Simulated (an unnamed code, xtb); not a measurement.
System: HfF$_{3}$, charge 1, multiplicity 1. SMILES: [F][Hf+]([F])[F]

Atoms: Hf1, F2, F3, F4. Bonds: Hf1-F2, Hf1-F3, Hf1-F4.

Optimised bond lengths (Å) and angles (degrees) at several levels: GFN-FF with xtb; GFN2-xTB with xtb; B3LYP-D3(BJ)/def2-TZVP with the unnamed code.

| coordinate | GFN-FF | GFN2-xTB | B3LYP-D3(BJ)/def2-TZVP |
|---|---|---|---|
| Hf1-F2 | 1.960 | 1.862 | 1.852 |
| F2-Hf1-F3 | 119.8 | 96.7 | 108.8 |
